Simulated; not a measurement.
`C=[CH][Zn][CH3]` + H₂ → `[CH3][ZnH]` + `C=C` at 700 K and 1 bar (hydrogenolysis of a Zn–C bond).

Program: an electronic-structure code. Geometries: PBE0-D4/def2-TZVP. ΔE: electronic, gas phase. CBS: MP2 limit from def2 TZ/QZ plus the TZ coupled-cluster correction, frozen cores. This one scheme is used for every species. Scalar relativity is left out up to krypton. One conformer a species, not always the lowest.

```
          species  CCSD(T)/CBS energy (Eh)  H − E (kJ/mol)  S (J/(mol·K))
`C=[CH][Zn][CH3]`              -1896.11290           271.6          448.1
               H₂                 -1.17544            46.8          155.3
     `[CH3][ZnH]`              -1818.81862           151.0          315.8
            `C=C`                -78.48111           168.9          268.4
```

H − E and S are ideal-gas, rigid-rotor, harmonic terms from PBE0-D4/def2-TZVP, for one conformer and one mirror image of each species. For small species the MP2-based limit differs from directly extrapolated CCSD(T) by up to some mEh (0.8 for H₂); such offsets cancel only in part. 1 Eh = 2625.50 kJ/mol, R = 8.31446 J/(mol·K).

**Question.** By hand: ΔE, ΔH, ΔS and ΔG.

**Answer.** ΔE = (-1818.81862) + (-78.48111) − (-1896.11290) − (-1.17544) = -0.01139 Eh = -29.9 kJ/mol. Δ(H − E) = 151.0 + 168.9 − 271.6 − 46.8 = 1.5, so ΔH = -28.4 kJ/mol. ΔS = 315.8 + 268.4 − 448.1 − 155.3 = -19.2 J/(mol·K). ΔG = -28.4 − 700 × (-19.2)/1000 = -15.0 kJ/mol.

**Question.** By hand: the equilibrium constant, and the temperature at which ΔG would vanish if ΔH and ΔS stayed fixed.

**Answer.** log₁₀ K = −ΔG/(RT ln 10) = 1.1. ΔG = 0 at ΔH/ΔS = 1479 K, though so small a ΔS makes that figure unsure.

TΔS isn't small against ΔH here. A doubt of 5 kJ/mol in ΔE shifts log₁₀ K by 0.4 here. Other conformers and mirror images would add mixing entropy, several J/(mol·K) or more a flexible species. Modes under 60 cm⁻¹, often nearly free rotors, make the harmonic entropy too high. These are equilibria of isolated gas molecules and say nothing of rates. Largest T1 diagnostic: 0.014 (customary marks: 0.02 for closed shells, 0.045 for open ones).

Wall times of runs on species here (2 to 10 atoms): PBE0-D4/def2-TZVP relaxation (4 runs), 0.15 to 22 s each; PBE0-D4/def2-TZVP vibrational analysis (4 runs), 0.15 s to 1.8 min each. They ran on 2 to 4 threads of AMD EPYC 7R13 or Arm Neoverse V2 (where recorded). Some hosts were shared with other jobs. The program was a development build.
